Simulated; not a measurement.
Results of a calculation; reference values are marked as such.
Pd4+, configuration [Kr] 4d6.

Level of theory: scalar-relativistic Kohn-Sham, r2SCAN, spin-polarised, spherical densities, finite nucleus; open shells are filled with parallel spins first (spin-orbit coupling, left out, can overturn this in heavy ions); meta-GGA in the generalised Kohn-Sham scheme; Fermi nuclear charge, rms radius 4.5318 fm (a radial shooting solver on a logarithmic mesh with Libxc functionals).

Energy parts (eV):
total: -137212.857
kinetic: 142334.248
electron-nucleus: -329100.145
Hartree: 53433.507
exchange-correlation: -3880.467

Orbitals (lengths in bohr, moments of r in powers of bohr; <r^-3> diverges for s and p1/2; r(max) is where P^2 peaks; r(90%) holds 90 % of the orbital's charge):
\begin{tabular}{lrrrrr}
orbital & occ. & eigenvalue (eV) & r(max) & r(90%) & <r^-3> \\ \hline
1s down & 1 & -24273.89 & 0.02066 & 0.0571 & - \\
1s up & 1 & -24273.87 & 0.02066 & 0.0571 & - \\
2s up & 1 & -3609.692 & 0.1167 & 0.214 & - \\
2s down & 1 & -3608.474 & 0.1167 & 0.214 & - \\
2p up & 3 & -3239.573 & 0.09343 & 0.196 & 3504 \\
2p down & 3 & -3238.678 & 0.09342 & 0.196 & 3505 \\
3s up & 1 & -705.3870 & 0.3411 & 0.557 & - \\
3s down & 1 & -705.0853 & 0.3413 & 0.557 & - \\
3p up & 3 & -582.8201 & 0.3345 & 0.569 & 621.3 \\
3p down & 3 & -582.3841 & 0.3347 & 0.569 & 620.2 \\
3d up & 5 & -388.8460 & 0.2827 & 0.566 & 84.17 \\
3d down & 5 & -387.9195 & 0.2831 & 0.566 & 84.05 \\
4s up & 1 & -147.5593 & 0.8507 & 1.35 & - \\
4s down & 1 & -143.0679 & 0.8464 & 1.35 & - \\
4p up & 3 & -111.8186 & 0.9048 & 1.49 & 102.3 \\
4p down & 3 & -107.1144 & 0.9006 & 1.49 & 103.9 \\
4d up & 5 & -59.3309 & 1.040 & 1.89 & 9.694 \\
4d down & 1 & -54.5705 & 1.038 & 1.92 & 9.680 \\
5s up & 0 & -41.5748 & 2.038 & 3.15 & - \\
5s down & 0 & -39.1049 & 2.109 & 3.27 & - \\
5p up & 0 & -32.6000 & 2.331 & 3.63 & 17.42 \\
5p down & 0 & -30.9165 & 2.412 & 3.77 & 15.01 \\
\end{tabular}

The highest occupied level is 4d down at -54.570 eV. The spin density at the nucleus is -4.346 e/bohr^3 (1s 0.002, 2s -2.588, 3s 2.078, 4s -3.838). The electron density at the nucleus is 1.359e+05 e/bohr^3 (large components only). Summed over all electrons, <r^2> = 22.79 bohr^2, which gives a Langevin (diamagnetic) susceptibility term of -18 x 10^-6 cm^3/mol. The density falls to 0.001 e/bohr^3 at r = 2.91 bohr. For comparison, the ionisation energy in NIST's Atomic Spectra Database is 61 eV (theoretical). In exact Kohn-Sham theory the highest level is minus the ionisation energy, but local and semilocal functionals leave it too shallow, through self-interaction and a potential that decays too fast; potentials with the right tail come closer.

Run time: the run behind this needed 0.25 s of wall time on one thread (processor not recorded).
